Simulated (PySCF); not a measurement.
Field gradients from PBE0/pcSseg-1 densities (PySCF, non-relativistic) at PBE0-D3(BJ)/def2-SVP geometries, isolated species, one conformer each; χzz is the principal value of largest magnitude, with Q(14N) = 0.02044 b. Where η is near 1, a small change in the tensor can flip the sign of χzz. With so small a basis the couplings can be 20 % off.

**Question.** Rank these 14N sites by the size of the quadrupole coupling, smallest first.
A. The nitrile nitrogen of `C#C/C(C#N)=C/CC(=C)C`
B. The pyridine-type nitrogen of `C=CC(=C)c1ccncc1`
C. The C=N nitrogen of `C=N[SiH2]P`
D. The nitrogen bonded to C of `N#C[C-](F)F`
E. The pyrrole-type nitrogen of `Cn1ccc2ccccc21`

**Answer.** D (3.513 MHz), E (3.927 MHz), A (4.518 MHz), C (4.962 MHz), B (5.451 MHz).

All sites together:

```tsv
nucleus	site	Vzz (au)	η	χzz (MHz)
14N	the pyridine-type nitrogen of C=CC(=C)c1ccncc1	-1.135	0.37	-5.451
14N	the C=N nitrogen of C=N[SiH2]P	-1.033	0.75	-4.962
14N	the nitrile nitrogen of C#C/C(C#N)=C/CC(=C)C	-0.941	0.09	-4.518
14N	the nitrogen bonded to C of N#C[C-](F)F	0.731	1.00	3.513
14N	the pyrrole-type nitrogen of Cn1ccc2ccccc21	-0.818	0.15	-3.927
```

Timing: 5 timed runs behind this (PBE0/pcSseg-1 NMR shielding; inputs of 5 to 19 atoms) took 3.6 to 45 s of wall time each (median 38 s), on one thread (processor not recorded).
